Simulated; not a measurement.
Results of a calculation; reference values are marked as such.
Problem. Ionisation ladder of fermium, from Fm88+ to Fm99+. Each ion is in the ground configuration listed by NIST, and IE = E(next ion) - E(this ion), with E = 0 for the bare nucleus. Level of theory: scalar-relativistic Kohn-Sham, PBEsol, spin-polarised, spherical densities, finite nucleus; open shells are filled with parallel spins first (spin-orbit coupling, left out, can overturn this in heavy ions); Fermi nuclear charge, rms radius 5.89 fm (estimated from 0.836 A^(1/3) + 0.57 fm) (a radial shooting solver on a logarithmic mesh with Libxc functionals).

species  configuration  IE, Delta-SCF (eV)  -e(HOMO) (eV)     HOMO  <r> HOMO (bohr)
Fm88+         [Ne] 3s2                   ?        14820.3       3s            0.122
Fm89+         [Ne] 3s1             15099.2        15021.1    3s up            0.121
Fm90+             [Ne]                   ?          31590       2p           0.0473
Fm91+     [He] 2s2 2p5               32288          32070  2p down           0.0471
Fm92+     [He] 2s2 2p4               32756          32543  2p down           0.0469
Fm93+     [He] 2s2 2p3               33389          33159    2p up           0.0466
Fm94+     [He] 2s2 2p2                   ?          33649    2p up           0.0464
Fm95+     [He] 2s2 2p1                   ?          34134    2p up           0.0462
Fm96+         [He] 2s2               40084          39894       2s           0.0488
Fm97+         [He] 2s1               40602          40406    2s up           0.0486
Fm98+             [He]              158914         158116       1s           0.0119
Fm99+              1s1              161122         160317    1s up           0.0119

Estimate the withheld Delta-SCF values.

Solution. Fm88+: 14897.1 eV (NIST 14800); Fm90+: 31810 eV (NIST 30300); Fm94+: 33878 eV (NIST 38400); Fm95+: 34357 eV (NIST 39100).

Cost: 12 timed runs behind this needed 0.03 to 0.11 s of wall time each (median 0.08 s), on one thread (processor not recorded).
